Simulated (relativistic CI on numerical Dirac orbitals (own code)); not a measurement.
Calculated at this level of theory: Dirac-Coulomb-Breit CI, separate exchange-only KLI orbitals for each configuration, a model potential for QED, unscaled Slater integrals (own radial code, finite nucleus).

Configurations in the expansion (outside the closed core [Ne]): 3s2 3p6 3d10, 3s2 3p6 3d9 4s, 3s2 3p6 3d9 4p, 3s2 3p6 3d9 4d, 3s2 3p5 3d10 4s, 3s2 3p6 3d9 4f, 3s2 3p5 3d10 4p, 3s2 3p6 3d8 4s2, 3s2 3p5 3d10 4d, 3s2 3p6 3d8 4s 4p, 3s 3p6 3d10 4s, 3s2 3p6 3d9 5s, 3s2 3p5 3d10 4f, 3s2 3p6 3d8 4p2, 3s2 3p6 3d8 4s 4d, 3s2 3p6 3d9 5p, 3s2 3p5 3d9 4s2, 3s 3p6 3d10 4p, 3s2 3p6 3d8 4p 4d, 3s2 3p6 3d9 5d, 3s2 3p6 3d9 5f, 3s2 3p5 3d9 4s 4p, 3s2 3p6 3d9 5g, 3s2 3p6 3d8 4d2, 3s 3p6 3d10 4d, 3s2 3p5 3d9 4p2, 3s2 3p5 3d9 4s 4d, 3s 3p6 3d9 4s2, 3s2 3p4 3d10 4s2, 3s2 3p5 3d10 5s, 3s 3p6 3d10 4f, 3s2 3p6 3d9 6s, 3s2 3p5 3d9 4p 4d, 3s2 3p6 3d9 6p, 3s2 3p5 3d10 5p, 3s2 3p6 3d9 6d. Levels of other configurations are missing.

At this charge energies of transitions that change n are usually good to better than 1 %, and those within a shell (Δn = 0) to a few per cent.

Outline of the computed level scheme of Ac LXII. Lowest level of each configuration: 3s2 3p6 3d10 1S_0 at 0.00 eV; 3s2 3p6 3d9 4s 3D_3 at 2493.86 eV; 3s2 3p6 3d9 4p 3P°_2 at 2629.74 eV; 3s2 3p6 3d9 4d 3P_1 at 3095.00 eV; 3s2 3p5 3d10 4s 3P°_2 at 3154.18 eV; 3s2 3p5 3d10 4p 3P_1 at 3290.95 eV; 3s2 3p6 3d9 4f 3P°_0 at 3353.00 eV.

Some strong electric-dipole decays among the lowest 45 levels: 3s2 3p5 3d10 4s 1P°_1 → 3s2 3p6 3d10 1S_0 (5.9e+13 s⁻¹); 3s2 3p6 3d9 4p 1P°_1 → 3s2 3p6 3d10 1S_0 (3.3e+13 s⁻¹); 3s2 3p6 3d9 4p 3D°_1 → 3s2 3p6 3d10 1S_0 (2.1e+13 s⁻¹); 3s2 3p5 3d10 4p 3P_1 → 3s2 3p6 3d9 4p 3P°_2 (4.2e+12 s⁻¹); 3s2 3p5 3d10 4s 1P°_1 → 3s2 3p6 3d9 4s 1D_2 (4.0e+12 s⁻¹); 3s2 3p5 3d10 4s 3P°_2 → 3s2 3p6 3d9 4s 3D_3 (3.6e+12 s⁻¹); 3s2 3p5 3d10 4p 3D_2 → 3s2 3p6 3d9 4p 3F°_3 (3.5e+12 s⁻¹); 3s2 3p6 3d9 4d 3G_3 → 3s2 3p6 3d9 4p 3F°_2 (3.1e+12 s⁻¹).

LS names give the leading component of a level, which can be under half, so a name can repeat, a term be missing and a line seem to break the LS rules.

Timing: the calculation behind this took 3 s on one thread (processor not recorded).
